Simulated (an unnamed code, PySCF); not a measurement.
Species: C3H4Cl, charge 0, multiplicity 2. It need not be the lowest isomer of its formula. SMILES: C=[C]CCl
Structure (B3LYP-D3(BJ)/def2-TZVP (unnamed code) minimum search):
```xyz
8

C     -1.9715     0.0061    -0.6626
C     -0.7536    -0.0651    -1.1101
C      0.6418    -0.0785    -0.7570
Cl     0.8933     0.0583     1.0772
H     -2.8334    -0.0201    -1.3206
H     -2.1693     0.0961     0.4062
H      1.1843     0.7644    -1.1798
H      1.1319    -1.0076    -1.0404
```
Charge 0, spin multiplicity 2.

Property: atomisation energy (electronic, to ground-state atoms), in kcal/mol. Valence correlation only, unless marked. Open shells are spin-unrestricted. Spin-orbit coupling is left out. Non-relativistic. The coupled-cluster limit lacks core correlation, which all-electron functionals hold. Basis-set limits of correlation are two-point, X^-3; Hartree-Fock from the larger set. [CCSD(T)-MP2]/basis is that difference in the basis named.

```
level                                                                             program  atomisation energy (kcal/mol)  minus last row
-------------------------------------------------------------------------  --------------  -----------------------------  --------------
r2SCAN/def2-TZVPD                                                                 unnamed                          731.5            10.1
PBE0/STO-3G                                                                       unnamed                          845.2           123.8
PBE0/6-31G*                                                                       unnamed                          730.9             9.5
PBE0-D4/def2-TZVPD                                                        unnamed + dftd4                          735.1            13.7
BHLYP/def2-TZVPD                                                                  unnamed                          698.5           -22.9
TPSSh-D4/def2-TZVPD                                                         PySCF + dftd4                          731.9            10.5
HSE06-D3(BJ)/def2-TZVPD                                                   unnamed + dftd3                          735.5            14.1
HSE06-D4/def2-TZVPD                                                       unnamed + dftd4                          735.8            14.4
RPA@PBE/cc-pV(T+d)Z                                                               unnamed                          664.0           -57.4
RPA@PBE/cc-pV(Q+d)Z                                                               unnamed                          673.9           -47.5
SCS-MP2/6-31G*                                                                    unnamed                          655.1           -66.3
CCSD/aug-cc-pV(T+d)Z                                                              unnamed                          694.0           -27.4
CCSD(T)/6-31G*                                                                    unnamed                          661.5           -59.9
RI-MP2/CBS(aug-cc-pV(T+d)Z,aug-cc-pV(Q+d)Z)+[CCSD(T)-MP2]/aug-cc-pV(D+d)Z         unnamed                          719.8            -1.6
RI-MP2/CBS(aug-cc-pV(T+d)Z,aug-cc-pV(Q+d)Z)+[CCSD(T)-MP2]/aug-cc-pV(T+d)Z         unnamed                          721.4             0.0
```

The UHF reference is spin-contaminated (<S^2> 0.17 over the pure value in the largest basis).
